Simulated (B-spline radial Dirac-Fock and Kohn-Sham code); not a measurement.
**Es²⁺ 5f7/2: cross section and angular parameters**

System: einsteinium as Es²⁺, [Rn] 5f11; threshold 24.42 eV (orbital energy of the model). The computed values come from a radial B-spline solver: Dirac-Hartree-Slater photoionisation with a Latter tail; cross sections with all multipoles, angular parameters from the dipole term and its interference with E2.

Input of the calculation (task.json; shells as n, l, electrons):

```json
{"items": [{
  "Z": 99,
  "q": 2,
  "cfg": [[1, 0, 2], [2, 0, 2], [2, 1, 6], [3, 0, 2], [3, 1, 6], [3, 2, 10], [4, 0, 2], [4, 1, 6], [4, 2, 10], [4, 3, 14], [5, 0, 2], [5, 1, 6], [5, 2, 10], [5, 3, 11], [6, 0, 2], [6, 1, 6]],
  "A": 252,
  "rrms": 5.8505,
  "do": "xps",
  "hv": [200.0, 241.0, 292.0, 296.0, 356.0, 361.0, 369.0, 416.0, 600, 631.0, 747.0, 800, 1020.0, 1100.0, 1240.0, 1430.0, 1850.0, 2000.0, 3540.0, 4000, 4620.0, 4800.0, 5414.7, 7330.0, 7500.0, 8047.8, 8970.0, 9251.7, 12000, 15000]
}]}
```

Command: `python xray2_run.py task.json out`

| hν (eV) | σ (kb) | β | γ | δ |
| --- | --- | --- | --- | --- |
| 200 | 286 | 1.565 | -0.210 | 0.018 |
| 241 | 45.0 | 1.052 | -0.696 | 0.141 |
| 292 | 76.9 | -0.890 | -0.056 | 0.069 |
| 296 | 82.4 | -0.843 | -0.035 | 0.062 |
| 356 | 155 | -0.242 | 0.064 | 0.016 |
| 361 | 160 | -0.207 | 0.065 | 0.014 |
| 369 | ? | ? | ? | ? |
| 416 | 193 | 0.085 | 0.060 | 0.002 |
| 600 | 185 | 0.550 | 0.006 | -0.004 |
| 631 | 177 | 0.597 | -0.001 | -0.003 |
| 747 | 145 | 0.734 | -0.023 | 0.001 |
| 800 | 132 | 0.782 | -0.029 | 0.004 |
| 1020 | 87.6 | 0.924 | -0.033 | 0.015 |
| 1100 | 75.6 | 0.959 | -0.028 | 0.019 |
| 1240 | 59.0 | 1.007 | -0.013 | 0.026 |
| 1430 | 42.8 | 1.052 | 0.017 | 0.036 |
| 1850 | 22.7 | 1.104 | 0.108 | 0.055 |
| 2000 | 18.5 | 1.113 | 0.145 | 0.061 |
| 3540 | 3.52 | 1.096 | 0.535 | 0.120 |
| 4000 | 2.38 | 1.076 | 0.642 | 0.137 |
| 4620 | 1.48 | 1.049 | 0.776 | 0.160 |
| 4800 | 1.31 | 1.041 | 0.812 | 0.166 |
| 5414.7 | 0.865 | 1.013 | 0.931 | 0.188 |
| 7330 | 0.294 | 0.934 | 1.246 | 0.256 |
| 7500 | 0.270 | 0.927 | 1.270 | 0.262 |
| 8047.8 | 0.208 | 0.907 | 1.344 | 0.281 |
| 8970 | 0.138 | 0.875 | 1.457 | 0.313 |
| 9251.7 | 0.123 | 0.865 | 1.489 | 0.323 |
| 12000 | 0.0446 | 0.784 | 1.750 | 0.415 |
| 15000 | 0.0181 | 0.713 | 1.955 | 0.510 |

Q: Give the values at 369 eV.

A: σ = 167 kb, β = -0.155, γ = 0.066, δ = 0.012.
